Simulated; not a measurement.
`B[SiH](C)Cl` + `C=C(O)[SiH3]` → `C=C([SiH3])OC` + `B[SiH2]Cl`  (substitution at a C–Si bond)

Isolated molecules relaxed with PBE0-D4/def2-TZVP; ΔE leaves out vibrations. CCSD(T)/CBS adds triple-zeta CCSD(T) − MP2 to the extrapolated MP2 energy (def2 sets, frozen cores). Functionals use def2-TZVPP. B3LYP here is the variant with VWN-RPA as its local correlation; programs differ in this. One conformer a species, not always the lowest.

`B[SiH](C)Cl`:

```xyz
10

B     0.136    0.054   -1.854
Si    0.548    0.294    0.088
C    -0.793   -0.081    1.322
Cl    1.986   -1.220    0.154
H     0.769    0.616   -2.697
H    -0.668   -0.761   -2.200
H     1.240    1.557    0.460
H    -1.269   -1.038    1.098
H    -0.389   -0.120    2.337
H    -1.560    0.699    1.292
```

`C=C(O)[SiH3]`:

Cartesian coordinates in Å:
```
C 0.552 -0.941 -1.189
C 0.402 0.116 -0.393
O 1.166 1.229 -0.616
Si -0.833 0.101 1.017
H 1.265 -0.936 -2.006
H -0.041 -1.831 -1.032
H 0.960 1.914 0.024
H -0.127 0.346 2.306
H -1.529 -1.206 1.049
H -1.813 1.208 0.839
```

`C=C([SiH3])OC`:

```xyz
13

C    -1.303    0.494   -0.238
C    -0.133   -0.151   -0.225
Si    0.257   -1.555   -1.408
O     0.901    0.107    0.613
C     0.727    1.144    1.550
H    -2.058    0.200   -0.955
H    -1.552    1.306    0.434
H     1.446   -1.216   -2.232
H    -0.922   -1.764   -2.285
H     0.549   -2.799   -0.650
H     1.651    1.201    2.124
H    -0.110    0.931    2.223
H     0.547    2.101    1.049
```

`B[SiH2]Cl`:

Z-matrix (Å, degrees):
```
Si
Cl 1 2.064
B 1 2.003 2 113.7
H 1 1.488 2 107.4 3 122.1
H 1 1.488 2 107.4 3 -121.7
H 3 1.193 1 123.6 2 -0.9
H 3 1.197 1 118.0 2 179.3
```

Q: Is it downhill or uphill in electronic energy at CCSD(T)/CBS, and by how much? (An estimate is asked.)

A: Computed: Uphill: ΔE = +79.0 kJ/mol.

Q: What do these levels give: PBE-D4, r2SCAN-D4, PBE0-D4, PBE, r2SCAN, B3LYP, MP2/def2-TZVPP, SCS-MP2/def2-TZVPP, CCSD(T)/def2-TZVPP, MP2/def2-QZVPP, MP2/CBS(def2), CCSD/CBS(def2)? (An estimate is asked.)

A: The calculation gave: PBE-D4 80.1, r2SCAN-D4 80.4, PBE0-D4 79.9, PBE 79.7, r2SCAN 80.5, B3LYP 72.8, MP2/def2-TZVPP 79.5, SCS-MP2/def2-TZVPP 73.2, CCSD(T)/def2-TZVPP 74.5, MP2/def2-QZVPP 82.2, MP2/CBS(def2) 84.0, CCSD/CBS(def2) 78.1 kJ/mol.

Largest T1 diagnostic among the species: 0.013.

In def2-TZVPP, CCSD(T) changes the Hartree–Fock value by +11.3 kJ/mol (the triples alone add +0.8 kJ/mol) and MP2 changes it by +16.4 kJ/mol.

Wall-clock times of runs on species here (7 to 13 atoms): PBE-D4/def2-TZVPP single point (4 runs), 1.6 to 3.5 s each on 2 to 4 threads; PBE0-D4/def2-TZVPP single point (4 runs), 1.6 to 4.1 s each on 2 to 4 threads; r2SCAN-D4/def2-TZVPP single point (4 runs), 3 to 6.5 s each on 2 to 4 threads; PBE0-D4/def2-TZVP relaxation (4 runs), 8 to 86 s each on 2 to 4 threads; CCSD(T)/def2-TZVPP single point (4 runs), 15 s to 2.9 min each on 2 to 4 threads; PBE0-D4/def2-TZVP vibrational analysis (3 runs), 45 s to 2.7 min each on 2 threads. The processor was Arm Neoverse V2. The hosts were shared, so the times are rough. The program was a development build.
